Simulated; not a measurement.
Series Sivinyl3X: PBE-D4/def2-SVP single points on relaxed structures, gas phase. Binding counts from free atoms in the multiplicity of their measured ground term, without zero-point energy. The structures are stationary points that may keep the symmetry of their start.

```
                      species  atoms    state            geometry  HOMO (eV)  LUMO (eV)  gap (eV)  binding per atom (eV)  point group (within 0.1 Å)
      Si(vinyl)3Br (C6H9BrSi)     17  singlet  r2SCAN-D4/def2-SVP      -6.57      -1.62      4.95                   4.41                         C3v
 Si(vinyl)3(NEt2) (C10H19NSi)     31  singlet  r2SCAN-D4/def2-SVP      -4.66      -1.48      3.17                   4.37                           –
Si(vinyl)3(NiPr2) (C12H23NSi)     37  singlet  r2SCAN-D4/def2-SVP      -4.59      -1.22      3.37                   4.37                           –
```

Question: Estimate the rows for Si(vinyl)3(NMe2) (C8H15NSi) (singlet, PBE-D4/def2-SVP geometry).

Answer: 
```json
{"species": "Si(vinyl)3(NMe2) (C8H15NSi)", "atoms": "25", "state": "singlet", "geometry": "PBE-D4/def2-SVP", "HOMO (eV)": "-4.71", "LUMO (eV)": "-1.58", "gap (eV)": "3.13", "binding per atom (eV)": "4.36", "point group (within 0.1 Å)": "–"}
```

The gap (eV) runs from 3.13 (Si(vinyl)3(NMe2)) to 4.95 (Si(vinyl)3Br).

Cost: 12 of the runs behind this (inputs of 17 to 37 atoms) took 2.8 s to 2.6 min of wall time each (median 6.2 s), on 2 threads of AMD EPYC 7R13, plus one NVIDIA H100 GPU for 11 of the runs. The hosts and some GPUs were shared, so the times are rough. The program was a development build.
